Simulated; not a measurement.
The numbers below are computed, except where a source is named.
Species: a nucleus of charge 108.3 with 108 electrons. Configuration: [Rn] 5f14 6d6 7s2. Code: a radial shooting solver on a logarithmic mesh with Libxc functionals. Model: scalar-relativistic Kohn-Sham, SCAN, spin-polarised, spherical densities, finite nucleus; open shells are filled with parallel spins first (spin-orbit coupling, left out, can overturn this in heavy ions); meta-GGA in the generalised Kohn-Sham scheme; Fermi nuclear charge, rms radius 5.97 fm (estimated from 0.836 A^(1/3) + 0.57 fm).

Normalised radial functions P(r) = r R(r), r in bohr:

r	6p down	5f up	7s down
0.0004619	0.0015	0.0000	0.0296
0.000542	0.0019	0.0000	0.0324
0.000631	0.0024	0.0000	0.0352
0.0007405	0.0031	0.0000	0.0383
0.000862	0.0039	0.0000	0.0413
0.001012	0.0049	0.0000	0.0446
0.001178	0.0062	0.0000	0.0478
0.001382	0.0080	0.0000	0.0511
0.001622	0.0101	0.0000	0.0543
0.001888	0.0127	0.0000	0.0571
0.002216	0.0162	0.0000	0.0596
0.002579	0.0203	0.0000	0.0614
0.003027	0.0256	0.0000	0.0625
0.003524	0.0319	0.0000	0.0625
0.004135	0.0401	0.0000	0.0610
0.004853	0.0500	0.0000	0.0577
0.005649	0.0614	0.0001	0.0525
0.00663	0.0757	0.0001	0.0445
0.007718	0.0915	0.0002	0.0343
0.009057	0.1105	0.0003	0.0205
0.01054	0.1304	0.0005	0.0048
0.01237	0.1526	0.0010	-0.0143
0.01452	0.1745	0.0017	-0.0348
0.0169	0.1931	0.0028	-0.0543
0.01984	0.2072	0.0049	-0.0724
0.02309	0.2116	0.0081	-0.0847
0.0271	0.2023	0.0136	-0.0892
0.03155	0.1756	0.0220	-0.0823
0.03702	0.1252	0.0358	-0.0612
0.04345	0.0511	0.0571	-0.0257
0.05058	-0.0376	0.0872	0.0182
0.05936	-0.1386	0.1324	0.0673
0.0691	-0.2247	0.1914	0.1059
0.08109	-0.2802	0.2723	0.1240
0.0944	-0.2759	0.3658	0.1090
0.1108	-0.1952	0.4756	0.0552
0.13	-0.0402	0.5839	-0.0276
0.1513	0.1442	0.6648	-0.1095
0.1776	0.3165	0.6983	-0.1640
0.2068	0.3932	0.6536	-0.1567
0.2426	0.3280	0.5044	-0.0767
0.2825	0.1235	0.2601	0.0472
0.3315	-0.1813	-0.0876	0.1757
0.389	-0.4546	-0.4763	0.2354
0.4528	-0.5665	-0.8228	0.1882
0.5314	-0.4557	-1.0991	0.0356
0.6186	-0.1501	-1.2295	-0.1497
0.726	0.2868	-1.2223	-0.3067
0.8452	0.6882	-1.1036	-0.3551
0.9918	0.9724	-0.9044	-0.2680
1.164	1.0596	-0.6784	-0.0613
1.355	0.9761	-0.4766	0.1906
1.59	0.7778	-0.3020	0.4411
1.851	0.5550	-0.1797	0.6069
2.172	0.3434	-0.0945	0.6911
2.529	0.1944	-0.0464	0.6845
2.968	0.0939	-0.0194	0.6050
3.483	0.0376	-0.0072	0.4830
4.054	0.0132	-0.0025	0.3540
4.758	0.0040	-0.0007	0.2275
5.539	0.0010	-0.0001	0.1324
6.5	0.0002	0.0000	0.0652
7.567	0.0000	0.0000	0.0288
8.88	0.0000	0.0000	0.0103

6p down: eigenvalue -50.188 eV, 4 radial nodes at r = 0.0476, 0.135, 0.302, 0.655 bohr, <r> = 1.29 bohr, 90 % of the charge inside 1.85 bohr. 5f up: eigenvalue -48.240 eV, 1 radial node at r = 0.319 bohr, <r> = 0.795 bohr, 90 % of the charge inside 1.21 bohr. 7s down: eigenvalue -9.481 eV, 6 radial nodes at r = 0.0110, 0.0476, 0.124, 0.267, 0.548, 1.21 bohr, <r> = 2.72 bohr, 90 % of the charge inside 4.02 bohr.

Cost: the run behind this took 0.37 s (wall time) on one thread (processor not recorded).
